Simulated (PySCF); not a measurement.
CH7FOSi2, SMILES O[SiH2][SiH2]CF. Heavy atoms are numbered as in [OH:1][SiH2:2][SiH2:3][CH2:4][F:5]. Hydrogens are named by the atom that carries them.

The structure is a stationary point at r2SCAN-D4/def2-SVP. This is a generated structure with no PubChem entry under its InChIKey; it may be hypothetical. One conformer was computed; it need not be the lowest.

Computed with PBE/def2-TZVP in PySCF.

ESP charges are fitted to the potential on shells at 1.4 to 2.0 van der Waals radii. Atomic charges (e), one atom of each kind:

```csv
atom,IAO,Mulliken,ESP fit,Löwdin,meta-Löwdin
O1 (OH),-0.78,-0.49,-0.64,-0.14,-0.73
Si2 (SiH2),0.68,0.24,0.27,0.03,0.58
Si3 (SiH2),0.41,0.08,0.25,0.18,0.31
C4 (CH2),-0.23,-0.07,-0.05,-0.48,-0.14
F5,-0.31,-0.21,-0.20,0.09,-0.30
H on O1,0.36,0.31,0.45,0.17,0.35
H on Si2,-0.13,-0.04,-0.08,-0.04,-0.10
H on Si3,-0.09,-0.01,-0.07,-0.02,-0.06
H on C4,0.15,0.11,0.09,0.12,0.12
```

Q: Give the Mayer and Wiberg (Löwdin basis) orders of the bonds. (An estimate is asked for; the answer gives what the named calculation found.)

A: 
```
bond     Mayer  Wiberg
-------  -----  ------
O1–Si2    1.20    1.69
Si2–Si3   0.94    1.09
Si3–C4    1.00    1.18
C4–F5     0.99    1.67
```
